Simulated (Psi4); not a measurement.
ClO, charge +1, triplet, geometry from GFN2-xTB (a state made from the parent by changing its charge; the spin is typed, not shown lowest); PBE0/aug-cc-pVTZ run with Psi4.

Here is a job for Psi4.
```
memory 2 GB

molecule {
1 3
Cl   -0.00000000   -0.00000000   -0.46314092
O     0.00000000    0.00000000    0.98417445
}

set {
  basis aug-cc-pvtz
  reference uks
  s_tolerance 1e-4
  s_orthogonalization canonical
}

energy('pbe0')
print_variables()
```

Task: What does Psi4 print? Leave out banner, timings and long lists.

Result: 
```
   => Loading Basis Set <=

    Name: AUG-CC-PVTZ
    Role: ORBITAL
    Keyword: BASIS

         ---------------------------------------------------------
                                   SCF
               by Justin Turney, Rob Parrish, Andy Simmonett
                          and Daniel G. A. Smith
                              UKS Reference
         ---------------------------------------------------------

  ==> Geometry <==

    Molecular point group: c2v
    Full point group: C_inf_v

    Geometry (in Angstrom), charge = 1, multiplicity = 3:

       Center              X                  Y                   Z               Mass
    ------------   -----------------  -----------------  -----------------  -----------------
         CL           0.000000000000     0.000000000000    -0.454238118500    34.968852682000
         O            0.000000000000     0.000000000000     0.993077251500    15.994914619570

  Running in c2v symmetry.

  Rotational constants: A = ************  B =      0.73328  C =      0.73328 [cm^-1]
  Rotational constants: A = ************  B =  21983.10657  C =  21983.10657 [MHz]
  Nuclear repulsion =   49.725237597055298

  Charge       = 1
  Multiplicity = 3
  Electrons    = 24
  Nalpha       = 13
  Nbeta        = 11

  ==> Algorithm <==

  SCF Algorithm Type is DF.
  DIIS enabled.
  MOM disabled.
  Fractional occupation disabled.
  Guess Type is SAD.
  Energy threshold   = 1.00e-06
  Density threshold  = 1.00e-06
  Integral threshold = 1.00e-12

  ==> Primary Basis <==

  Basis Set: AUG-CC-PVTZ
    Blend: AUG-CC-PVTZ
    Number of shells: 30
    Number of basis functions: 96
    Number of Cartesian functions: 114
    Spherical Harmonics?: true
    Max angular momentum: 3

  ==> DFT Potential <==

   => LibXC <=

    Version 7.1.2
    S. Lehtola, C. Steigemann, M. J. T. Oliveira, and M. A. L. Marques,  SoftwareX 7, 1–5 (2018) (10.1016/j.softx.2017.11.002)

   => Composite Functional: PBE0 <=

    PBE0 Hyb-GGA Exchange-Correlation Functional

    C. Adamo and V. Barone,  J. Chem. Phys. 110, 6158 (1999) (10.1063/1.478522)
    M. Ernzerhof and G. E. Scuseria,  J. Chem. Phys. 110, 5029 (1999) (10.1063/1.478401)

    Deriv               =              1
    GGA                 =           TRUE
    Meta                =          FALSE

    Exchange Hybrid     =           TRUE
    MP2 Hybrid          =          FALSE

   => Exchange Functionals <=

    0.7500   Perdew, Burke & Ernzerhof

   => Exact (HF) Exchange <=

    0.2500               HF

   => Correlation Functionals <=

    1.0000   Perdew, Burke & Ernzerhof

   => LibXC Density Thresholds  <==

    XC_HYB_GGA_XC_PBEH:  1.00E-15

   => Molecular Quadrature <=

    Radial Scheme          =       TREUTLER
    Pruning Scheme         =           NONE
    Nuclear Scheme         =       TREUTLER

    Blocking Scheme        =         OCTREE
    BS radius alpha        =              1
    Pruning alpha          =              1
    Radial Points          =             75
    Spherical Points       =            302
    Total Points           =          44135
    Total Blocks           =            411
    Max Points             =            255
    Max Functions          =             96
    Weights Tolerance      =       1.00E-15

   => Loading Basis Set <=

    Name: (AUG-CC-PVTZ AUX)
    Role: JKFIT
    Keyword: DF_BASIS_SCF

  ==> Integral Setup <==

  SCF_SUBTYPE=INCORE selected. In-core MEM_DF algorithm will be used.
  Using in-core AOs.

  ==> MemDFJK: Density-Fitted J/K Matrices <==

    J tasked:                   Yes
    K tasked:                   Yes
    wK tasked:                   No
    Algorithm:                 Core
    Schwarz Cutoff:           1E-12
    Mask sparsity (%):       0.0000
    Fitting Condition:        1E-10

   => Auxiliary Basis Set <=

  Basis Set: (AUG-CC-PVTZ AUX)
    Blend: AUG-CC-PVTZ-JKFIT
    Number of shells: 72
    Number of basis functions: 250
    Number of Cartesian functions: 311
    Spherical Harmonics?: true
[...]

   -------------------------
    Irrep   Nso     Nmo
   -------------------------
     A1        40      40
     A2        10      10
     B1        23      23
     B2        23      23
   -------------------------
    Total      96      96
   -------------------------

  ==> Iterations <==

                           Total Energy        Delta E     RMS |[F,P]|

   @DF-UKS iter SAD:  -535.13615770539400   -5.35136e+02   0.00000e+00
   @DF-UKS iter   1:  -534.60425374301258    5.31904e-01   9.54607e-03 DIIS/ADIIS
   @DF-UKS iter   2:  -534.14651001205254    4.57744e-01   2.22586e-02 DIIS/ADIIS
   @DF-UKS iter   3:  -534.72215854567207   -5.75649e-01   2.16935e-03 DIIS/ADIIS
   @DF-UKS iter   4:  -534.72632742832286   -4.16888e-03   1.05232e-03 DIIS/ADIIS
   @DF-UKS iter   5:  -534.72757483600583   -1.24741e-03   3.10775e-04 DIIS/ADIIS
   @DF-UKS iter   6:  -534.72770592566565   -1.31090e-04   3.54622e-05 DIIS
   @DF-UKS iter   7:  -534.72770823676922   -2.31110e-06   5.76869e-06 DIIS
   @DF-UKS iter   8:  -534.72770833358993   -9.68207e-08   1.78191e-06 DIIS
   @DF-UKS iter   9:  -534.72770833947618   -5.88625e-09   2.33977e-07 DIIS
  Energy and wave function converged.

  ==> Post-Iterations <==

   Electrons on quadrature grid:
      Nalpha   =   12.9999974615 ; deviation = -2.538e-06
      Nbeta    =   10.9999991772 ; deviation = -8.228e-07
      Ntotal   =   23.9999966387 ; deviation = -3.361e-06

   @Spin Contamination Metric:   1.192566748E-02
   @S^2 Expected:                2.000000000E+00
   @S^2 Observed:                2.011925667E+00
   @S   Expected:                1.000000000E+00
   @S   Observed:                1.000000000E+00

    Orbital Energies [Eh]
    ---------------------

    Alpha Occupied:

[...]
       3B1    -0.691675

    Alpha Virtual:

[...]
    Beta Occupied:

[...]
    Beta Virtual:

[...]
      40A1    10.624832

    Final Occupation by Irrep:
             A1    A2    B1    B2
    DOCC [     7,    0,    2,    2 ]
    SOCC [     0,    0,    1,    1 ]
    NA   [     7,    0,    3,    3 ]
    NB   [     7,    0,    2,    2 ]

  @DF-UKS Final Energy:  -534.72770833947618

   => Energetics <=

    Nuclear Repulsion Energy =             49.7252375970552976
    One-Electron Energy =                -827.1139756684954136
    Two-Electron Energy =                 270.0107212173430753
    DFT Exchange-Correlation Energy =     -27.3496914853791431
    Empirical Dispersion Energy =           0.0000000000000000
    VV10 Nonlocal Energy =                  0.0000000000000000
    Total Energy =                       -534.7277083394761803

  UHF NO Occupations:
  HONO-2 :    2 B1 1.9977148
  HONO-1 :    3 B2 1.0000000
  HONO-0 :    3 B1 1.0000000
  LUNO+0 :    4 B1 0.0022852
  LUNO+1 :    4 B2 0.0022852
  LUNO+2 :    8 A1 0.0008000
  LUNO+3 :    9 A1 0.0004684

Computation Completed

Properties will be evaluated at   0.000000,   0.000000,   0.000000 [a0]

Properties computed using the SCF density matrix

 Multipole Moments:

 ------------------------------------------------------------------------------------
     Multipole            Electronic (a.u.)      Nuclear  (a.u.)        Total (a.u.)
 ------------------------------------------------------------------------------------

 L = 1.  Multiply by 2.5417464519 to convert [e a0] to [Debye]
 Dipole X            :          0.0000000            0.0000000            0.0000000
 Dipole Y            :          0.0000000            0.0000000            0.0000000
 Dipole Z            :         -0.9002493            0.4205963           -0.4796530
 Magnitude           :                                                    0.4796530

 ------------------------------------------------------------------------------------

  Variable Map:
  ----------------------------------------------------------------------------
[...]
  Array Variable Map:
  ----------------------------------------------------------------------------
[...]
[...]
```
